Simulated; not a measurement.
`O=C[Te][SiH2][AlH2]` + `[OH][AlH2]` → `[AlH2][O][SiH2][AlH2]` + `O=C[TeH]` at 700 K and 1 bar (ligand exchange at the Si–Te bond).

Gas-phase electronic energies from the program, PBE0-D4/def2-TZVP geometries. CBS: MP2 limit from def2 TZ/QZ plus the TZ coupled-cluster correction, frozen cores. This one scheme is used for every species. Elements past krypton have def2 core potentials. For Te outer-core shells are correlated without core-valence functions, which leaves a few kJ/mol of doubt a bond. Each species was taken in one conformer, which may not be the lowest. Close contacts that the SMILES don't draw, and that count in the energies: Al···Te 2.86 Å in `O=C[Te][SiH2][AlH2]`.

```csv
species,CCSD(T)/CBS energy (Eh),H − E (kJ/mol),S (J/(mol·K))
`O=C[Te][SiH2][AlH2]`,-915.03657,219.6,536.7
`[OH][AlH2]`,-319.03157,111.2,312.7
`[AlH2][O][SiH2][AlH2]`,-851.94680,215.0,531.1
`O=C[TeH]`,-382.12128,106.9,349.4
```

H − E and S are ideal-gas, rigid-rotor, harmonic terms from PBE0-D4/def2-TZVP, for one conformer and one mirror image of each species. 1 Eh = 2625.50 kJ/mol, R = 8.31446 J/(mol·K).

Task: By hand: ΔE, ΔH, ΔS and ΔG.

Result: ΔE = (-851.94680) + (-382.12128) − (-915.03657) − (-319.03157) = 0.00006 Eh = 0.2 kJ/mol. Δ(H − E) = 215.0 + 106.9 − 219.6 − 111.2 = -8.9, so ΔH = -8.7 kJ/mol. ΔS = 531.1 + 349.4 − 536.7 − 312.7 = 31.1 J/(mol·K). ΔG = -8.7 − 700 × (31.1)/1000 = -30.5 kJ/mol.

Task: By hand: the equilibrium constant, and the temperature at which ΔG would vanish if ΔH and ΔS stayed fixed.

Result: log₁₀ K = −ΔG/(RT ln 10) = 2.3. ΔH and −TΔS have one sign here, so there is no such temperature.

TΔS isn't small against ΔH here. A doubt of 5 kJ/mol in ΔE shifts log₁₀ K by 0.4 here. Other conformers and mirror images would add mixing entropy, several J/(mol·K) or more a flexible species. Modes under 60 cm⁻¹, often nearly free rotors, make the harmonic entropy too high. These are equilibria of isolated gas molecules and say nothing of rates. Largest T1 diagnostic: 0.016 (customary marks: 0.02 for closed shells, 0.045 for open ones).

Wall times of runs on species here (5 to 10 atoms): PBE0-D4/def2-TZVP relaxation (4 runs), 2.9 to 71 s each; PBE0-D4/def2-TZVP vibrational analysis (4 runs), 22 s to 3.6 min each. They ran on 2 to 4 threads of Arm Neoverse V1 or Arm Neoverse V2 (where recorded). Some hosts were shared, so the times are rough. The program was a development build.
